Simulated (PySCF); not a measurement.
PySCF input (M06-L/def2-TZVPD):

```python
from pyscf import gto, scf, dft

mol = gto.M(
    atom='''
    Tl   -0.00000000   -0.00000000   -0.43926089
    Cl    0.00000000    0.00000000    2.09294892
    ''',
    basis='def2-tzvpd',
    ecp='def2-tzvp',
    charge=0,
    spin=0,
    verbose=4,
)

mf = dft.RKS(mol, xc='m06l').density_fit(auxbasis='def2-universal-jkfit')
mf.grids.level = 4
mf.conv_tol = 1e-9
mf.max_cycle = 100
mf.max_memory = 1500
mf.kernel()
if not mf.converged:
    mf = mf.newton()
    mf.kernel(mf.make_rdm1())
mf.analyze()
```

End of the output (the populations and charges are taken in meta-Löwdin orbitals and are unreliable for Tl here: the filled 5p shell shows as nearly empty, and d orbitals equivalent by symmetry get different populations; plain Mulliken analysis gives Tl a charge of +0.61):

```
Extra cycle  E= -632.917443470929  delta_E= -3.18e-12  |g|= 1.31e-06  |ddm|= 1.3e-05
converged SCF energy = -632.917443470929
**** SCF Summaries ****
Total Energy =                        -632.917443470928561
Nuclear Repulsion Energy =              74.605296746101800
One-electron Energy =                -1087.293553369889878
Two-electron Energy =                  379.770813152859603
Two-electron Coulomb Energy =          423.160711102748110
DFT Exchange-Correlation Energy =      -43.389897949888486
HOMO-LUMO gap [eV] =                     4.508845140001336
**** MO energy ****
MO #1   energy= -101.104222560627  occ= 2
MO #2   energy= -9.33417740417073  occ= 2
MO #3   energy= -7.03767586685619  occ= 2
MO #4   energy= -7.03554897129832  occ= 2
MO #5   energy= -7.03554897129827  occ= 2
MO #6   energy= -4.93005982121315  occ= 2
MO #7   energy= -2.93059030699961  occ= 2
MO #8   energy= -2.93059030699942  occ= 2
MO #9   energy= -2.92312411414811  occ= 2
MO #10  energy= -0.714450515998434 occ= 2
MO #11  energy= -0.614380332356721 occ= 2
MO #12  energy= -0.614379577062296 occ= 2
MO #13  energy= -0.608009554437683 occ= 2
MO #14  energy= -0.608009554437551 occ= 2
MO #15  energy= -0.601554713254277 occ= 2
MO #16  energy= -0.374515978186742 occ= 2
MO #17  energy= -0.246221705643332 occ= 2
MO #18  energy= -0.24622170564307  occ= 2
MO #19  energy= -0.240858507877998 occ= 2
MO #20  energy= -0.0751615038118548 occ= 0
MO #21  energy= -0.0751615038117443 occ= 0
MO #22  energy= -0.0165187262562044 occ= 0
MO #23  energy= 0.0101333310642472 occ= 0
MO #24  energy= 0.0559933580656833 occ= 0
MO #25  energy= 0.0559933742052882 occ= 0
MO #26  energy= 0.0578498645723131 occ= 0
MO #27  energy= 0.0579549075142674 occ= 0
MO #28  energy= 0.0579549075143897 occ= 0
MO #29  energy= 0.072025730433207  occ= 0
MO #30  energy= 0.0720257304333552 occ= 0
MO #31  energy= 0.076971581863069  occ= 0
MO #32  energy= 0.112101502734454  occ= 0
MO #33  energy= 0.113345489605117  occ= 0
MO #34  energy= 0.113345489605128  occ= 0
MO #35  energy= 0.210665352290282  occ= 0
MO #36  energy= 0.212097199209696  occ= 0
MO #37  energy= 0.212097873001052  occ= 0
MO #38  energy= 0.220735807807075  occ= 0
MO #39  energy= 0.220735807807151  occ= 0
MO #40  energy= 0.251060624892921  occ= 0
MO #41  energy= 0.251061860035741  occ= 0
MO #42  energy= 0.273614966273652  occ= 0
MO #43  energy= 0.303843975642857  occ= 0
MO #44  energy= 0.312209719008416  occ= 0
MO #45  energy= 0.312209719008484  occ= 0
MO #46  energy= 0.349086066673529  occ= 0
MO #47  energy= 0.503172041188016  occ= 0
MO #48  energy= 0.503172041188089  occ= 0
MO #49  energy= 0.553218437945077  occ= 0
MO #50  energy= 0.598687197535653  occ= 0
MO #51  energy= 0.598687197535819  occ= 0
MO #52  energy= 0.638302400458815  occ= 0
MO #53  energy= 0.638302400458845  occ= 0
MO #54  energy= 0.642291777975124  occ= 0
MO #55  energy= 0.642368541944049  occ= 0
MO #56  energy= 0.66872990583272   occ= 0
MO #57  energy= 0.668729905832799  occ= 0
MO #58  energy= 0.674520273520235  occ= 0
MO #59  energy= 0.699784051992572  occ= 0
MO #60  energy= 0.699784869571399  occ= 0
MO #61  energy= 0.751054323371181  occ= 0
MO #62  energy= 0.837653831350833  occ= 0
MO #63  energy= 0.837653831351034  occ= 0
MO #64  energy= 0.87970526172205   occ= 0
MO #65  energy= 0.8891057500806    occ= 0
MO #66  energy= 0.88910820607545   occ= 0
MO #67  energy= 0.920441653797034  occ= 0
MO #68  energy= 0.92044165379706   occ= 0
MO #69  energy= 0.988919606687568  occ= 0
MO #70  energy= 1.29846690982055   occ= 0
MO #71  energy= 2.02103747173201   occ= 0
MO #72  energy= 2.02114872310086   occ= 0
MO #73  energy= 2.04211433018291   occ= 0
MO #74  energy= 2.04211433018293   occ= 0
MO #75  energy= 2.05565417376559   occ= 0
MO #76  energy= 2.05567852390045   occ= 0
MO #77  energy= 2.06082021771301   occ= 0
MO #78  energy= 2.06082021771307   occ= 0
MO #79  energy= 2.10037374207421   occ= 0
MO #80  energy= 2.10037374207433   occ= 0
MO #81  energy= 2.11291126435756   occ= 0
MO #82  energy= 2.18070532824811   occ= 0
MO #83  energy= 2.18070532824815   occ= 0
MO #84  energy= 2.21762213379298   occ= 0
MO #85  energy= 2.21776806549751   occ= 0
MO #86  energy= 2.26339599322016   occ= 0
MO #87  energy= 2.38605863726223   occ= 0
MO #88  energy= 2.40743376528925   occ= 0
MO #89  energy= 2.40743376528934   occ= 0
MO #90  energy= 2.47507846019228   occ= 0
MO #91  energy= 2.47507846019234   occ= 0
MO #92  energy= 2.63891471869097   occ= 0
MO #93  energy= 2.91920926149892   occ= 0
MO #94  energy= 10.9276532112447   occ= 0
MO #95  energy= 10.9276532112448   occ= 0
MO #96  energy= 11.1262646094491   occ= 0
MO #97  energy= 25.2138369414154   occ= 0
MO #98  energy= 35.250322512551    occ= 0
MO #99  energy= 35.805938486462    occ= 0
MO #100 energy= 35.805938486462    occ= 0
MO #101 energy= 35.9425136564569   occ= 0
MO #102 energy= 128.356712867032   occ= 0

WARN: Weak orthogonality for localized orbitals 1.2628941439376864e-09

 ** Mulliken pop on meta-lowdin orthogonal AOs  **
 ** Mulliken pop  **
pop of  0 Tl 5s           1.80765
pop of  0 Tl 6s           1.94859
pop of  0 Tl 7s           0.00931
pop of  0 Tl 8s           0.01355
pop of  0 Tl 9s           0.01587
pop of  0 Tl 10s          0.05383
pop of  0 Tl 11s          0.07250
pop of  0 Tl 5px          0.00723
pop of  0 Tl 5py          0.00723
pop of  0 Tl 5pz          0.00750
pop of  0 Tl 6px          1.65963
pop of  0 Tl 6py          1.65963
pop of  0 Tl 6pz          1.68208
pop of  0 Tl 7px          0.16974
pop of  0 Tl 7py          0.16746
pop of  0 Tl 7pz          0.15732
pop of  0 Tl 8px          0.05745
pop of  0 Tl 8py          0.05638
pop of  0 Tl 8pz          0.12843
pop of  0 Tl 9px          0.12304
pop of  0 Tl 9py          0.12583
pop of  0 Tl 9pz          0.12085
pop of  0 Tl 5dxy         1.33210
pop of  0 Tl 5dyz         1.31498
pop of  0 Tl 5dz^2        1.31170
pop of  0 Tl 5dxz         1.35714
pop of  0 Tl 5dx2-y2      1.36042
pop of  0 Tl 6dxy         0.00071
pop of  0 Tl 6dyz         0.00066
pop of  0 Tl 6dz^2        0.00058
pop of  0 Tl 6dxz         0.27741
pop of  0 Tl 6dx2-y2      0.25720
pop of  0 Tl 7dxy         0.35555
pop of  0 Tl 7dyz         0.38876
pop of  0 Tl 7dz^2        0.41685
pop of  0 Tl 7dxz         0.33943
pop of  0 Tl 7dx2-y2      0.33773
pop of  0 Tl 8dxy         0.27004
pop of  0 Tl 8dyz         0.28958
pop of  0 Tl 8dz^2        0.27080
pop of  0 Tl 8dxz         0.02514
pop of  0 Tl 8dx2-y2      0.03211
pop of  0 Tl 5f-3         0.00001
pop of  0 Tl 5f-2         0.00005
pop of  0 Tl 5f-1         0.00028
pop of  0 Tl 5f+0         0.00004
pop of  0 Tl 5f+1         0.00000
pop of  0 Tl 5f+2         0.00000
pop of  0 Tl 5f+3         0.00000
pop of  0 Tl 6f-3         0.00000
pop of  0 Tl 6f-2         0.00048
pop of  0 Tl 6f-1         0.00026
pop of  0 Tl 6f+0         0.00053
pop of  0 Tl 6f+1         0.00002
pop of  0 Tl 6f+2         0.00000
pop of  0 Tl 6f+3         0.00000
pop of  1 Cl 1s           1.99999
pop of  1 Cl 2s           1.99980
pop of  1 Cl 3s           1.99612
pop of  1 Cl 4s           0.02795
pop of  1 Cl 5s           0.00804
pop of  1 Cl 6s           0.00298
pop of  1 Cl 2px          1.99997
pop of  1 Cl 2py          1.99997
pop of  1 Cl 2pz          1.99996
pop of  1 Cl 3px          1.96458
pop of  1 Cl 3py          1.96457
pop of  1 Cl 3pz          1.88067
pop of  1 Cl 4px          0.00582
pop of  1 Cl 4py          0.00862
pop of  1 Cl 4pz          0.02843
pop of  1 Cl 5px          0.00196
pop of  1 Cl 5py          0.00258
pop of  1 Cl 5pz          0.01059
pop of  1 Cl 6px          0.00123
pop of  1 Cl 6py          0.00119
pop of  1 Cl 6pz          0.00639
pop of  1 Cl 7px          0.00052
pop of  1 Cl 7py          0.00050
pop of  1 Cl 7pz          0.00324
pop of  1 Cl 3dxy         0.00002
pop of  1 Cl 3dyz         0.00626
pop of  1 Cl 3dz^2        0.02825
pop of  1 Cl 3dxz         0.00514
pop of  1 Cl 3dx2-y2      0.00000
pop of  1 Cl 4dxy         0.00024
pop of  1 Cl 4dyz         0.00706
pop of  1 Cl 4dz^2        0.01621
pop of  1 Cl 4dxz         0.00475
pop of  1 Cl 4dx2-y2      0.00000
pop of  1 Cl 5dxy         0.00059
pop of  1 Cl 5dyz         0.00299
pop of  1 Cl 5dz^2        0.00983
pop of  1 Cl 5dxz         0.00254
pop of  1 Cl 5dx2-y2      0.00003
pop of  1 Cl 4f-3         0.00000
pop of  1 Cl 4f-2         0.00002
pop of  1 Cl 4f-1         0.00175
pop of  1 Cl 4f+0         0.00514
pop of  1 Cl 4f+1         0.00186
pop of  1 Cl 4f+2         0.00001
pop of  1 Cl 4f+3         0.00000
 ** Mulliken atomic charges  **
charge of    0Tl =      1.00837
charge of    1Cl =     -1.00837
Dipole moment(X, Y, Z, Debye):  0.00000, -0.00000, -4.73856
```
